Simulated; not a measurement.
All-electron atom: Cf XXVIII in [Xe] 4f14 5d3 (the NIST ground configuration).

Method: Dirac Kohn-Sham, relativistic LDA (MacDonald-Vosko exchange, VWN5 correlation), spin-unpolarised, spherical densities, finite nucleus; open shells fill j = l - 1/2 first; Fermi nuclear charge, rms radius 5.84 fm (estimated from 0.836 A^(1/3) + 0.57 fm); computed with a radial shooting solver on a logarithmic mesh with Libxc functionals.

Energy parts (eV):
| part | energy |
|---|---|
| total | -889396.02 |
| kinetic | 1124965.70 |
| electron-nucleus | -2278799.94 |
| Hartree | 275502.83 |
| exchange-correlation | -11064.61 |

Orbitals (lengths in bohr, moments of r in powers of bohr; r(90%) holds 90 % of the orbital's charge):
orbital,occ.,eigenvalue (eV),<r>,r(90%),small-component weight
1s1/2,2,-134733.1,0.01247,0.0233,1.47e-01
2s1/2,2,-26398.35,0.05143,0.0818,3.50e-02
2p1/2,2,-25575.80,0.04124,0.0704,3.52e-02
2p3/2,4,-20398.52,0.05225,0.0850,2.90e-02
3s1/2,2,-7334.320,0.1341,0.198,1.22e-02
3p1/2,2,-6951.811,0.1254,0.190,1.22e-02
3p3/2,4,-5735.177,0.1450,0.217,1.03e-02
3d3/2,4,-5131.642,0.1245,0.194,1.02e-02
3d5/2,6,-4892.301,0.1302,0.201,9.78e-03
4s1/2,2,-2446.100,0.2885,0.413,4.58e-03
4p1/2,2,-2268.495,0.2853,0.414,4.48e-03
4p3/2,4,-1936.687,0.3225,0.465,3.77e-03
4d3/2,4,-1654.718,0.3156,0.466,3.57e-03
4d5/2,6,-1594.236,0.3262,0.481,3.41e-03
4f5/2,6,-1221.779,0.3074,0.471,3.09e-03
4f7/2,8,-1204.836,0.3124,0.478,3.02e-03
5s1/2,2,-1055.562,0.5657,0.791,1.74e-03
5p1/2,2,-979.4491,0.5773,0.812,1.66e-03
5p3/2,4,-880.7407,0.6372,0.893,1.44e-03
5d3/2,3,-763.1367,0.6653,0.943,1.30e-03
5d5/2,0,-745.7056,0.6814,0.965,1.26e-03
6s1/2,0,-586.4769,0.9694,1.33,8.47e-04
6p1/2,0,-551.1272,0.9977,1.38,8.12e-04
6p3/2,0,-509.9410,1.076,1.48,7.39e-04

The highest occupied level is 5d3/2 at -763.14 eV. The electron density at the nucleus is 1.008e+07 e/bohr^3.

Run time: the calculation behind this took 0.16 s on one thread (processor not recorded).
